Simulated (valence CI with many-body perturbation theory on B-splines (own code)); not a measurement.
The numbers below are computed, except where a source is named.
# From CI to CI+MBPT in Cf⁸²⁺

Method: valence CI with perturbative core correlation (CI+MBPT): six valence electrons over a frozen Dirac-Fock core [Ne], a basis of 9 s, 9 p, 8 d, 6 f, 3 g, 1 h functions for each j, with the one-electron correlation potential Σ1, the two-electron term Σ2, the three-electron term Σ3, Breit, model QED; selected CI, second order for the rest, scaled by the run's own slope (own B-spline code, finite nucleus).

No measured spectrum was set against this ion. As an estimate, large intervals hold to a few tenths of a per cent, small ones and those within an open d or f shell to about a per cent. Among the levels kept, up to 1400 cm⁻¹ of a level comes from second order outside the variational space, and about a tenth of that is noise between levels of different J, which matters for small intervals.

Each rung adds one term. CI alone is the Dirac-Coulomb CI over the frozen core; QED comes last and gives the full result, which names the levels. Energies are above (3s^2 3p1/2^2 3p3/2^2) J=2 on the same rung, in × 10³ cm⁻¹.

Levels are named by their leading jj configuration (3d3/2^4 stands for four electrons in 3d with j = 3/2), which in mixed levels can hold well under half, so a name can repeat and another be missing.

| Level | CI alone | + Σ1 | + Σ2 | + Σ3 | + Breit | Full |
| --- | --- | --- | --- | --- | --- | --- |
| (3s^2 3p1/2^2 3p3/2^2) J=0 | 220.56 | 220.56 | 220.48 | 220.02 | 231.52 | 231.37 |
| (3s^2 3p1/2^2 3p3/2 3d3/2) J=2 | 2776.2 | 2773.4 | 2769.8 | 2766.9 | 2763.6 | 2736.8 |
| (3s^2 3p1/2^2 3p3/2 3d3/2) J=3 | 2890.0 | 2887.2 | 2883.8 | 2880.4 | 2866.9 | 2840.1 |
| (3s^2 3p1/2^2 3p3/2 3d3/2) J=1 | 2880.8 | 2878.1 | 2874.2 | 2870.9 | 2870.5 | 2843.6 |
| (3s^2 3p1/2^2 3p3/2 3d3/2) J=0 | 2870.6 | 2867.9 | 2864.8 | 2861.9 | 2873.7 | 2846.8 |
| (3s^2 3p1/2^2 3p3/2 3d5/2) J=4 | 5230.6 | 5230.4 | 5227.6 | 5224.1 | 5162.1 | 5140.9 |
| (3s^2 3p1/2^2 3p3/2 3d5/2) J=2 | 5330.0 | 5329.8 | 5325.3 | 5321.3 | 5268.2 | 5246.9 |
| (3s^2 3p1/2^2 3p3/2 3d5/2) J=3 | 5535.1 | 5534.9 | 5528.7 | 5523.1 | 5465.1 | 5443.8 |
| (3s^2 3p1/2^2 3p3/2 3d5/2) J=1 | 5658.8 | 5658.6 | 5653.2 | 5647.3 | 5605.0 | 5583.7 |
| (3s^2 3p1/2^2 3d3/2^2) J=2 | 5672.6 | 5667.0 | 5660.0 | 5653.6 | 5647.9 | 5594.2 |
| (3s^2 3p1/2^2 3d3/2^2) J=0 | 5952.8 | 5947.2 | 5940.8 | 5933.7 | 5949.3 | 5895.8 |
| (3s^2 3p1/2^2 3d3/2 3d5/2) J=3 | 8192.8 | 8189.8 | 8181.5 | 8174.0 | 8114.9 | 8066.8 |
| (3s^2 3p1/2^2 3d3/2 3d5/2) J=2 | 8314.8 | 8311.8 | 8303.5 | 8295.8 | 8240.2 | 8192.1 |
| (3s^2 3p1/2^2 3d3/2 3d5/2) J=4 | 8379.0 | 8376.0 | 8368.0 | 8359.8 | 8282.9 | 8234.8 |
| (3s^2 3p1/2^2 3d3/2 3d5/2) J=1 | 8366.8 | 8363.8 | 8355.2 | 8347.4 | 8310.6 | 8262.4 |
| (3s^2 3p1/2^2 3d5/2^2) J=4 | 10812 | 10811 | 10802 | 10793 | 10677 | 10634 |
| (3s^2 3p1/2^2 3d5/2^2) J=2 | 10912 | 10911 | 10902 | 10893 | 10794 | 10751 |
| (3s^2 3p1/2^2 3d5/2^2) J=0 | 11186 | 11186 | 11178 | 11169 | 11093 | 11050 |
| (3s^2 3p1/2 3p3/2^3) J=1 | 11548 | 11552 | 11556 | 11555 | 11434 | 11437 |

Task: How does the ionisation energy move along the ladder, and which term matters most?

Result: CI alone 11670, + Σ1 11671, + Σ2 11672, + Σ3 11670, + Breit 11658, + QED 11655 eV. The largest step is Breit, -13 eV. NIST lists 11650 ± 170 eV (theoretical).

Time and hardware: the run behind this took 7.5 min of wall time on one thread of Intel Xeon at 2.3 GHz. The host was shared with other jobs, which can slow a run.
